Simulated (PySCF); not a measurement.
A species of formula C6H5Cl has this rotational fingerprint, computed with PBE0/pcSseg-1 in PySCF (dipole) on a GFN2-xTB geometry, gas phase:

```
Rotational constants : A = 3904, B = 2014, C = 1329 MHz
Dipole components    : |μa| = 1.26 D, |μb| = 0.73 D, |μc| = 0.00 D
Inertial defect      : 0.00 u·Å²
κ                    : -0.47
```

Problem. Which candidate fits, each taken in the one conformer that was computed?
A. `Clc1ccccc1`
B. `C=C1C=CC=C1Cl`

Solution. B. It is C=C1C=CC=C1Cl, an asymmetric top, point group Cs. The candidates at the same level (rigid rotor, commonest isotopes):

| SMILES | A (MHz) | B (MHz) | C (MHz) | μa (D) | μb (D) | μc (D) | Δ (u·Å²) | point group | rotor |
| --- | --- | --- | --- | --- | --- | --- | --- | --- | --- |
| C=C1C=CC=C1Cl | 3904 | 2014 | 1329 | 1.26 | 0.73 | 0.00 | 0.00 | Cs | asymmetric top |
| Clc1ccccc1 | 5758 | 1591 | 1246 | 1.76 | 0.00 | 0.00 | 0.00 | C2v | asymmetric top |

`Clc1ccccc1` has A 47 % too high. In the right answer the mirror of this Cs structure is the ab plane, so μc vanishes by symmetry. No structure here is proved a minimum.

Time and hardware: of two timed runs behind this (PBE0/pcSseg-1 NMR shielding; inputs of 12 atoms), the shorter took 12 s of wall time and the longer 18 s, on one thread of Arm Neoverse V2 (where recorded). Some hosts were shared, so the times are rough.
